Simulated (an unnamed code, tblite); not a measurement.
Removing and adding an electron: cis-V(MeOH)2(malonaldehydate)2 (C₈H₁₄O₆V). Charge 0, multiplicity 4. Geometry: PBE-D4/def2-SVP. The unnamed code, gas phase; energy differences of separate SCF runs; the oxidised species is a triplet (the quintet lies 2.32 eV higher at PBE0-D4/def2-TZVP); the reduced species is a triplet (the quintet lies 0.17 eV higher at PBE0-D4/def2-TZVP).

Cartesian coordinates in Å:
```
V -0.167 -0.125 -0.007
O -0.104 -0.962 2.012
C 1.152 -1.136 2.675
H -0.486 -1.838 1.793
H 1.013 -1.655 3.647
H 1.554 -0.122 2.862
H 1.872 -1.691 2.037
O 1.316 1.391 0.482
C 0.986 2.764 0.212
H 2.120 1.143 -0.016
H 1.769 3.437 0.620
H 0.020 2.952 0.715
H 0.851 2.938 -0.876
O -1.432 -1.639 -0.262
C -2.715 -1.541 -0.134
C -3.441 -0.406 0.266
C -2.861 0.840 0.592
O -1.611 1.127 0.546
H -3.291 -2.469 -0.356
H -4.535 -0.496 0.334
H -3.543 1.661 0.916
O 1.452 -1.255 -0.379
C 2.083 -1.296 -1.502
C 1.745 -0.582 -2.670
C 0.638 0.287 -2.781
O -0.200 0.593 -1.855
H 2.975 -1.964 -1.541
H 2.373 -0.729 -3.561
H 0.465 0.773 -3.770
```

The xTB rows come from tblite. LC-ωPBE has ω = 0.4 bohr⁻¹. Single mean-field runs in def2-TZVP are fitted with def2-universal-jkfit.

```
              level  −HOMO (eV)  vertical IE (eV)  −LUMO (eV)  vertical EA (eV)  HOMO–LUMO gap (eV)  IE − EA (eV)                                                                   remarks
           GFN1-xTB           –             11.16           –              6.33                   –          4.82                                                                         –
           GFN2-xTB           –             10.45           –              5.69                   –          4.76                                                                         –
       HF/def2-TZVP        8.10              4.76       -2.47                 –               10.57             –                                                                         –
   PBE-D4/def2-TZVP        2.87              5.53        2.32              0.26                0.55          5.27  HOMO above zero (-1 triplet), spin-contaminated (⟨S²⟩ 2.26) (-1 triplet)
revPBE-D4/def2-TZVP        2.80              5.54        2.19                 –                0.61             –                                                                         –
r2SCAN-D4/def2-TZVP        3.19              5.65        2.04                 –                1.16             –                                                                         –
  PBE0-D4/def2-TZVP        4.33              5.61        1.33                 –                3.01             –                                                                         –
  LC-ωPBE/def2-TZVP        6.66              5.64       -0.85                 –                7.51             –                                                                         –
```

Relaxing the oxidised species (PBE-D4/def2-SVP) changes its energy by -0.34 eV at PBE-D4/def2-TZVP, so the adiabatic ionisation energy to this nearest minimum is 5.20 eV. At PBE0-D4/def2-TZVP it is 5.22 eV.  Run but left out: r2SCAN-D4/def2-TZVP, PBE0-D4/def2-TZVP (charge -1 triplet: ⟨S²⟩ 2.57 to 2.81, where a pure state has 2.00).   A HOMO above zero means that the electron is unbound at that level or that self-interaction error raises the level; the energy of removing that electron tells which. HOMO and LUMO are the levels of the spin that leaves or enters (xTB has no such levels and no spin-polarisation term). Other spin states of the ions may lie lower, which would lower the ionisation energy or raise the affinity. Raw xTB energy differences between charge states are shifted by several eV; the methods need an empirical correction for them. Sets without diffuse functions give affinities that are too small.

Run times (inputs of 29 atoms), wall time on AMD EPYC 7R13: revPBE-D4/def2-TZVP single point in the unnamed code (2 runs), 6.5 to 7 s each on one NVIDIA H100 GPU, with 2 threads; PBE-D4/def2-TZVP single point in the unnamed code (4 runs), 4.5 to 10 s each on one NVIDIA H100 GPU, with 2 threads; r2SCAN-D4/def2-TZVP single point in the unnamed code (2 runs), 9.5 to 12 s each on one NVIDIA H100 GPU, with 2 threads; PBE0-D4/def2-TZVP single point in the unnamed code (2 runs), 9 to 13 s each on one NVIDIA H100 GPU, with 2 threads; LC-wPBE/def2-TZVP single point in the unnamed code (2 runs), 8.5 to 13 s each on one NVIDIA H100 GPU, with 2 threads. Each time covers all that its run computed. The hosts and some GPUs were shared, and the unnamed code was a development build.
